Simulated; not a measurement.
Program: an electronic-structure code.

Input:

```yaml
accuracy: low
crystal:
  lattice:
    - [7.67918, 0.0, 0.0]
    - [3.83959, 6.650365, 0.0]
    - [0.0, 0.0, 21.868765]
  atoms:
    - { symbol: H, position: [0.1666667, 0.1666667, 0.0457273] }
    - { symbol: H, position: [0.6666667, 0.1666667, 0.0457273] }
    - { symbol: H, position: [0.1666667, 0.6666667, 0.0457273] }
    - { symbol: H, position: [0.6666667, 0.6666667, 0.0457273] }
    - { symbol: Si, position: [0.1666667, 0.1666667, 0.1143183] }
    - { symbol: Si, position: [0.6666667, 0.1666667, 0.1143183] }
    - { symbol: Si, position: [0.1666667, 0.6666667, 0.1143183] }
    - { symbol: Si, position: [0.6666667, 0.6666667, 0.1143183] }
    - { symbol: Si, position: [-0.1666667, 0.3333333, 0.1501572] }
    - { symbol: Si, position: [0.3333333, 0.3333333, 0.1501572] }
    - { symbol: Si, position: [-0.1666667, 0.8333333, 0.1501572] }
    - { symbol: Si, position: [0.3333333, 0.8333333, 0.1501572] }
    - { symbol: Si, position: [-0.1666667, 0.3333333, 0.257674] }
    - { symbol: Si, position: [0.3333333, 0.3333333, 0.257674] }
    - { symbol: Si, position: [-0.1666667, 0.8333333, 0.257674] }
    - { symbol: Si, position: [0.3333333, 0.8333333, 0.257674] }
    - { symbol: Si, position: [0.0, 0.0, 0.2935129] }
    - { symbol: Si, position: [0.5, 0.0, 0.2935129] }
    - { symbol: Si, position: [0.0, 0.5, 0.2935129] }
    - { symbol: Si, position: [0.5, 0.5, 0.2935129] }
    - { symbol: H, position: [0.0, 0.5, 0.3598175] }
    - { symbol: H, position: [0.5, 0.5, 0.3598175] }
    - { symbol: Si, position: [-0.0013602, 0.503621, 0.5371806] }
    - { symbol: Cl, position: [-0.2774257, 0.7077766, 0.5064217] }
    - { symbol: Cl, position: [0.0704568, 0.2278048, 0.5064217] }
    - { symbol: Cl, position: [0.2025954, 0.5754981, 0.5064217] }
    - { symbol: Cl, position: [-0.0013602, 0.503621, 0.6295498] }
basis:
  ecutwfc: 420.0
kpoints:
  mp_grid: { grid: [2, 2, 1] }
hamiltonian:
  xc: pbe
  pseudopotentials: { kind: paw, paw: { folder: soft_1 } }
scf:
  occupations: { method: fermi_dirac, width: 0.05 }
  lower_state_search: "off"
  max_iter: 83
md:
  timestep: 0.5
  n_steps: 25
  ensemble: nvt_langevin
  initial_velocities: zero
  seed: 121527
  initial_site_velocities:
    - { site: 22, velocity: [0.001153, 0.0, -0.003167] }
    - { site: 23, velocity: [0.001153, 0.0, -0.003167] }
    - { site: 24, velocity: [0.001153, 0.0, -0.003167] }
    - { site: 25, velocity: [0.001153, 0.0, -0.003167] }
    - { site: 26, velocity: [0.001153, 0.0, -0.003167] }
  constraints: [{ sites: [0, 1, 2, 3, 4, 5, 6, 7] }]
  temperature_schedule: [{ n_steps: 500, end_temperature: 100.0 }]
```

Command:

```bash
$ dft run input.yaml --threads 2 --pin off --max-ram 5120MiB --backend cpu --events-out ev --progress --plain --runs-dir out
```

What happens when this is run?

The input was rejected before any iteration.

```
Error: 2 input errors — fix all and re-run
  1. invalid value for `md.temperature`: is required — the nvt_* ensembles, npt_langevin and the maxwell_boltzmann velocity draw need a target temperature in K
  2. invalid value for `md.initial_site_velocities`: a typed velocity only applies to ensemble: nve — a thermostat acts on every atom and takes it away within about 1/md.friction (nvt_langevin, npt_langevin) or a few md.nose_hoover.tau (nvt_nose_hoover); run nve, or drop the list
```

Run time: a run of the PBE dynamics calculation behind this (27 atoms in its input) lasted 0.02 s of wall time on 2 threads of Arm Neoverse V2. The host was shared with other jobs. The program was a development build.
